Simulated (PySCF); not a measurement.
C₂H₄BCl₂N, singlet, geometry from GFN2-xTB, atoms displaced at random by about 0.08 Å a coordinate; B3LYP/STO-3G, gradient (PySCF).

Here is a job for PySCF.
```python
from pyscf import gto, scf, dft

mol = gto.Mole()
mol.atom = '''
    B     0.67665905   -0.95452641   -0.08983226
    H     1.48291837   -1.38009011   -0.61072263
    Cl    0.81794695   -0.50338110    1.75722918
    Cl   -1.10681235   -1.62412607   -0.54600498
    C    -0.33785040    2.97380799   -1.30465460
    C     0.19874473    1.62104132   -0.68689962
    N     0.60968981    0.44288517   -0.57103503
    H    -1.20031161    3.01839387   -1.40881039
    H     0.43002840    3.29692817   -2.14529983
    H     0.06249028    3.80284529   -0.19884491
'''
mol.basis = 'sto-3g'
mol.verbose = 4
mol.build()

mf = dft.RKS(mol)
mf.xc = 'b3lyp'
mf.grids.level = 5
mf.kernel()
g = mf.nuc_grad_method()
g.grid_response = False
grad = g.kernel()
```

It wrote (shortened):

```
PySCF version 2.14.0

[INPUT] verbose = 4
[INPUT] num. atoms = 10
[INPUT] num. electrons = 62
[INPUT] charge = 0
[INPUT] spin (= nelec alpha-beta = 2S) = 0
[INPUT] symmetry False subgroup None
[INPUT] Mole.unit = angstrom
[INPUT] Symbol           X                Y                Z      unit          X                Y                Z       unit  Magmom
[INPUT]  1 B      0.676659050000  -0.954526410000  -0.089832260000 AA    1.278700284208  -1.803793493564  -0.169758368551 Bohr   0.0
[INPUT]  2 H      1.482918370000  -1.380090110000  -0.610722630000 AA    2.802309584386  -2.607992335121  -1.154098508774 Bohr   0.0
[INPUT]  3 Cl     0.817946950000  -0.503381100000   1.757229180000 AA    1.545695719923  -0.951252415282   3.320681888294 Bohr   0.0
[INPUT]  4 Cl    -1.106812350000  -1.624126070000  -0.546004980000 AA   -2.091572212786  -3.069153464066  -1.031799874849 Bohr   0.0
[INPUT]  5 C     -0.337850400000   2.973807990000  -1.304654600000 AA   -0.638444727075   5.619682648143  -2.465439881154 Bohr   0.0
[INPUT]  6 C      0.198744730000   1.621041320000  -0.686899620000 AA    0.375573108401   3.063324131403  -1.298052156868 Bohr   0.0
[INPUT]  7 N      0.609689810000   0.442885170000  -0.571035030000 AA    1.152146761838   0.836931675931  -1.079099814233 Bohr   0.0
[INPUT]  8 H     -1.200311610000   3.018393870000  -1.408810390000 AA   -2.268260207036   5.703937750366  -2.662265798542 Bohr   0.0
[INPUT]  9 H      0.430028400000   3.296928170000  -2.145299830000 AA    0.812635901785   6.230291293663  -4.054029133776 Bohr   0.0
[INPUT] 10 H      0.062490280000   3.802845290000  -0.198844910000 AA    0.118089514647   7.186336092192  -0.375762421164 Bohr   0.0

nuclear repulsion = 299.526841151316
number of shells = 26
number of NR pGTOs = 126
number of NR cGTOs = 42
basis = sto-3g
ecp = {}

******** <class 'pyscf.dft.rks.RKS'> ********
method = RKS
initial guess = minao
damping factor = 0
level_shift factor = 0
DIIS = <class 'pyscf.scf.diis.CDIIS'>
diis_start_cycle = 1
diis_space = 8
diis_damp = 0
SCF conv_tol = 1e-09
SCF conv_tol_grad = None
SCF max_cycles = 50
direct_scf = True
direct_scf_tol = 1e-13
XC library pyscf.dft.libxc version 7.1.2
    S. Lehtola, C. Steigemann, M. J. T. Oliveira, and M. A. L. Marques,  SoftwareX 7, 1–5 (2018)
XC functionals = b3lyp
    P. J. Stephens, F. J. Devlin, C. F. Chabalowski, and M. J. Frisch,  J. Phys. Chem. 98, 11623 (1994)
radial grids:
    Treutler-Ahlrichs [JCP 102, 346 (1995); DOI:10.1063/1.469408] (M4) radial grids

becke partition: Becke, JCP 88, 2547 (1988); DOI:10.1063/1.454033
pruning grids: <function nwchem_prune>
grids dens level: 5
symmetrized grids: False
atomic radii adjust function: <function treutler_atomic_radii_adjust>
small_rho_cutoff = 0
Set gradient conv threshold to 3.16228e-05
Initial guess from minao.
tot grids = 351488
init E= -1066.3567272729
  HOMO = -0.32276434033176  LUMO = -0.055833123642146  gap/eV = 7.26357
cycle= 1 E= -1066.35693481804  delta_E= -0.000208  |g|= 0.595  |ddm|= 4.05
  HOMO = -0.112845620469228  LUMO = -0.0666336299769459  gap/eV = 1.25749
cycle= 2 E= -1065.75374156454  delta_E= 0.603  |g|= 1.48  |ddm|= 2.89
  HOMO = -0.177847421080866  LUMO = -0.0402936530270951  gap/eV = 3.74303
cycle= 3 E= -1066.5029920026  delta_E= -0.749  |g|= 0.181  |ddm|= 2.01
  HOMO = -0.193820035690802  LUMO = -0.0268664220948628  gap/eV = 4.54304
cycle= 4 E= -1066.51326330129  delta_E= -0.0103  |g|= 0.0451  |ddm|= 0.319
  HOMO = -0.191960718226826  LUMO = -0.0338406726560874  gap/eV = 4.30267
cycle= 5 E= -1066.51400642926  delta_E= -0.000743  |g|= 0.00834  |ddm|= 0.0847
  HOMO = -0.192858467269261  LUMO = -0.0305790965162095  gap/eV = 4.41585
cycle= 6 E= -1066.51404244787  delta_E= -3.6e-05  |g|= 0.00222  |ddm|= 0.0207
  HOMO = -0.192718884284196  LUMO = -0.03080697909305  gap/eV = 4.40585
cycle= 7 E= -1066.51404364909  delta_E= -1.2e-06  |g|= 0.000824  |ddm|= 0.00261
  HOMO = -0.192707415225516  LUMO = -0.0308540592604858  gap/eV = 4.40425
cycle= 8 E= -1066.51404381883  delta_E= -1.7e-07  |g|= 0.000307  |ddm|= 0.000871
  HOMO = -0.192726974964051  LUMO = -0.0308450264062294  gap/eV = 4.40503
cycle= 9 E= -1066.51404384684  delta_E= -2.8e-08  |g|= 3.49e-05  |ddm|= 0.00038
  HOMO = -0.192731126788161  LUMO = -0.0308434426411129  gap/eV = 4.40519
cycle= 10 E= -1066.51404384721  delta_E= -3.67e-10  |g|= 4.58e-06  |ddm|= 5.7e-05
  HOMO = -0.192729365205942  LUMO = -0.0308431744533167  gap/eV = 4.40515
Extra cycle  E= -1066.51404384721  delta_E= -5.23e-12  |g|= 3.71e-06  |ddm|= 2.29e-05
converged SCF energy = -1066.51404384721

******** <class 'pyscf.grad.rks.Gradients'> for <class 'pyscf.dft.rks.RKS'> ********
unit = Eh/Bohr
grid_response = False
--------------- RKS gradients ---------------
         x                y                z
0 B     0.0997994153    -0.0130237358    -0.0675221602
1 H    -0.0797528828     0.0601961419     0.0403821787
2 Cl    -0.0063910200     0.0187734210    -0.0007654255
3 Cl    -0.0279407869    -0.0029851777    -0.0049482817
4 C    -0.4675415943    -0.0273283796    -0.1429602082
5 C    -0.0134125587     0.0800017370     0.0316767936
6 N     0.0554324411    -0.1725234869     0.0333890081
7 H     0.3568950693    -0.0142745513     0.0501921533
8 H     0.0436862308     0.0152898999    -0.0286876115
9 H     0.0392208727     0.0558673998     0.0892440215
----------------------------------------------
```
